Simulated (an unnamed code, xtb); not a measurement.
PBE against PBE0 for CH8OSi2 (SMILES OC[SiH2][SiH3]), multiplicity 1. Each level is taken at its own relaxed geometries (xtb for GFN2-xTB; the unnamed code for the rest; where no basis is named, def2-TZVP; DFT functionals carry a dispersion term only where D3 is named).

The structure compared is the lowest at PBE0 among those that both levels reach and that pass the checks made (modes over 15 cm⁻¹, clear bonding, no singlet with degenerate open orbitals and, where defined, T1 under 0.022 for singlets or 0.03 for open shells and <S²> within 0.1 of the pure value). Its geometry at PBE0:

```xyz
12

O     -2.6494     0.4431     0.3072
C     -1.2672     0.5700     0.6076
Si    -0.1756    -0.5585    -0.4622
Si     2.1108    -0.2509    -0.0426
H     -2.7813     0.6567    -0.6200
H     -0.9310     1.6138     0.5298
H     -1.1554     0.2889     1.6583
H     -0.4589    -0.2367    -1.8933
H     -0.5477    -1.9822    -0.2384
H      2.4290    -0.5671     1.3768
H      2.9234    -1.1379    -0.9179
H      2.5033     1.1609    -0.3055
```
Charge 0, spin multiplicity 1.

```json
[
 {"quantity": "mean C–H bond (Å)", "GFN2-xTB": "1.095", "PBE": "1.104", "PBE0": "1.096", "PBE − PBE0": "+0.007"},
 {"quantity": "mean C–Si bond (Å)", "GFN2-xTB": "1.916", "PBE": "1.913", "PBE0": "1.900", "PBE − PBE0": "+0.013"},
 {"quantity": "mean O–C bond (Å)", "GFN2-xTB": "1.420", "PBE": "1.437", "PBE0": "1.420", "PBE − PBE0": "+0.017"},
 {"quantity": "mean O–H bond (Å)", "GFN2-xTB": "0.962", "PBE": "0.973", "PBE0": "0.961", "PBE − PBE0": "+0.012"},
 {"quantity": "mean Si–H bond (Å)", "GFN2-xTB": "1.468", "PBE": "1.499", "PBE0": "1.490", "PBE − PBE0": "+0.009"},
 {"quantity": "mean Si–Si bond (Å)", "GFN2-xTB": "2.308", "PBE": "2.354", "PBE0": "2.345", "PBE − PBE0": "+0.009"},
 {"quantity": "highest mode (cm⁻¹)", "GFN2-xTB": "3560", "PBE": "3690", "PBE0": "3860", "PBE − PBE0": "-171"},
 {"quantity": "harmonic zero-point energy (kcal/mol)", "GFN2-xTB": "50.31", "PBE": "50.62", "PBE0": "52.38", "PBE − PBE0": "-1.76"}
]
```

The ab initio and DFT runs are restricted. Only some starts were tried; other isomers or loose complexes may lie lower. Modes are matched by rank, not by symmetry. 

PBE0 is itself an approximate functional, so these are differences between two approximations. Differences are taken before rounding.
Bonds are judged by distance (1.2 times the sum of covalent radii, 1.32 for bridging hydrogen, 1.5 where pieces are held stiffly; atoms across a flat four-ring of two O, N, S or halogen bridges, and doubly bridged s-block atoms, are not joined).
